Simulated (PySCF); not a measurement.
Stepwise substitution at one centre (Al H-OH). Gas-phase values, no solvent. One relaxed conformer stands for each flexible species; it need not be the lowest. Strings in code marks are SMILES.

The T1 excitation (TDA) from two functionals at the same geometries (TPSSh-D3(BJ)/def2-TZVP), both in PySCF: PBE-D3(BJ)/def2-TZVP and TPSSh-D3(BJ)/def2-TZVP. Excitations are Tamm–Dancoff values on a coarser integration grid. The basis has no diffuse functions, so Rydberg states are missing or too high.

```json
[
 {"species": "1 of 3 H replaced by OH (`[OH][AlH2]`)", "PBE-D3(BJ)/def2-TZVP (eV)": "4.77", "TPSSh-D3(BJ)/def2-TZVP (eV)": "5.26"},
 {"species": "2 of 3 H replaced by OH (`[OH][AlH][OH]` (H–O–Al–O torsion 0°, O–Al–O–H torsion 1°))", "PBE-D3(BJ)/def2-TZVP (eV)": "6.18", "TPSSh-D3(BJ)/def2-TZVP (eV)": "6.74"},
 {"species": "3 of 3 H replaced by OH (`[OH][Al]([OH])[OH]`)", "PBE-D3(BJ)/def2-TZVP (eV)": "5.78", "TPSSh-D3(BJ)/def2-TZVP (eV)": "6.40"}
]
```

Over these rows, drawn at random from the members with no instability flagged (it was tested for open shells, ions and some series alone), PBE minus TPSSh-D3(BJ): mean -0.56 eV, from -0.62 eV to -0.49 eV.
